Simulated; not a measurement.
Species: Am4+. Configuration: [Rn] 5f3 6f2 (not the ground configuration).

Calculated with a radial shooting solver on a logarithmic mesh with Libxc functionals: Dirac Kohn-Sham, LDA (Slater exchange, VWN5 correlation), spin-unpolarised, spherical densities, finite nucleus; open shells fill j = l - 1/2 first; Fermi nuclear charge, rms radius 5.9048 fm.

Energy parts (eV):
part                       energy
total                  -829287.30
kinetic                1031966.37
electron-nucleus      -2150279.09
Hartree                 302368.21
exchange-correlation    -13342.80

Orbitals (lengths in bohr, moments of r in powers of bohr; r(90%) holds 90 % of the orbital's charge):
| orbital | occ. | eigenvalue (eV) | <r^4> | r(90%) | <r^2> | <r> | small-component weight |
|---|---|---|---|---|---|---|---|
| 1s1/2 | 2 | -125050.8 | 1.656e-07 | 0.0242 | 0.0002394 | 0.01303 | 1.37e-01 |
| 2s1/2 | 2 | -23698.62 | 0.00002208 | 0.0854 | 0.003506 | 0.05383 | 3.25e-02 |
| 2p1/2 | 2 | -22915.09 | 0.00001246 | 0.0737 | 0.002393 | 0.04335 | 3.28e-02 |
| 2p3/2 | 4 | -18425.92 | 0.00002485 | 0.0878 | 0.003554 | 0.05399 | 2.73e-02 |
| 3s1/2 | 2 | -6092.727 | 0.0007843 | 0.207 | 0.02270 | 0.1403 | 1.12e-02 |
| 3p1/2 | 2 | -5728.073 | 0.0006590 | 0.199 | 0.02029 | 0.1315 | 1.12e-02 |
| 3p3/2 | 4 | -4685.194 | 0.001089 | 0.226 | 0.02637 | 0.1506 | 9.59e-03 |
| 3d3/2 | 4 | -4100.578 | 0.0006828 | 0.201 | 0.01970 | 0.1296 | 9.49e-03 |
| 3d5/2 | 6 | -3892.658 | 0.0007869 | 0.209 | 0.02131 | 0.1351 | 9.10e-03 |
| 4s1/2 | 2 | -1628.160 | 0.01566 | 0.436 | 0.1045 | 0.3041 | 4.13e-03 |
| 4p1/2 | 2 | -1460.886 | 0.01576 | 0.437 | 0.1037 | 0.3016 | 4.03e-03 |
| 4p3/2 | 4 | -1184.191 | 0.02480 | 0.489 | 0.1305 | 0.3390 | 3.41e-03 |
| 4d3/2 | 4 | -916.1201 | 0.02548 | 0.495 | 0.1287 | 0.3342 | 3.20e-03 |
| 4d5/2 | 6 | -865.7383 | 0.02881 | 0.510 | 0.1371 | 0.3453 | 3.05e-03 |
| 4f5/2 | 6 | -512.6511 | 0.02892 | 0.512 | 0.1281 | 0.3312 | 2.71e-03 |
| 4f7/2 | 8 | -499.1462 | 0.03067 | 0.519 | 0.1321 | 0.3365 | 2.65e-03 |
| 5s1/2 | 2 | -416.0425 | 0.2673 | 0.882 | 0.4373 | 0.6254 | 1.38e-03 |
| 5p1/2 | 2 | -348.9189 | 0.3138 | 0.920 | 0.4700 | 0.6469 | 1.29e-03 |
| 5p3/2 | 4 | -279.8558 | 0.4942 | 1.03 | 0.5899 | 0.7251 | 1.07e-03 |
| 5d3/2 | 4 | -180.4238 | 0.7769 | 1.16 | 0.7229 | 0.7986 | 8.74e-04 |
| 5d5/2 | 6 | -169.9385 | 0.8838 | 1.20 | 0.7709 | 0.8249 | 8.27e-04 |
| 5f5/2 | 3 | -61.7381 | 3.483 | 1.69 | 1.418 | 1.100 | 4.72e-04 |
| 5f7/2 | 0 | -60.1627 | 3.741 | 1.72 | 1.469 | 1.120 | 4.57e-04 |
| 6s1/2 | 2 | -106.5050 | 5.163 | 1.85 | 1.924 | 1.315 | 3.81e-04 |
| 6p1/2 | 2 | -84.9225 | 7.350 | 2.02 | 2.277 | 1.429 | 3.24e-04 |
| 6p3/2 | 4 | -70.9619 | 11.79 | 2.28 | 2.887 | 1.610 | 2.60e-04 |
| 6d3/2 | 0 | -43.6773 | 30.12 | 2.89 | 4.536 | 2.011 | 1.68e-04 |
| 6d5/2 | 0 | -42.0884 | 34.02 | 2.98 | 4.826 | 2.075 | 1.59e-04 |
| 6f5/2 | 2 | -20.2580 | 243.7 | 4.90 | 12.93 | 3.394 | 6.58e-05 |
| 6f7/2 | 0 | -20.0921 | 252.8 | 4.95 | 13.18 | 3.428 | 6.50e-05 |
| 7s1/2 | 0 | -38.0456 | 91.87 | 3.80 | 8.208 | 2.724 | 1.05e-04 |

The highest occupied level is 6f5/2 at -20.258 eV. The configuration is held as typed, so some empty levels lie below it. The density falls to 0.001 e/bohr^3 at r = 4.77 bohr. The electron density at the nucleus is 7.848e+06 e/bohr^3. Summed over all electrons, <r^2> = 66.27 bohr^2, which gives a Langevin (diamagnetic) susceptibility term of -52.5 x 10^-6 cm^3/mol.

Time and hardware: the run behind this took 0.25 s (wall time) on one thread (processor not recorded).
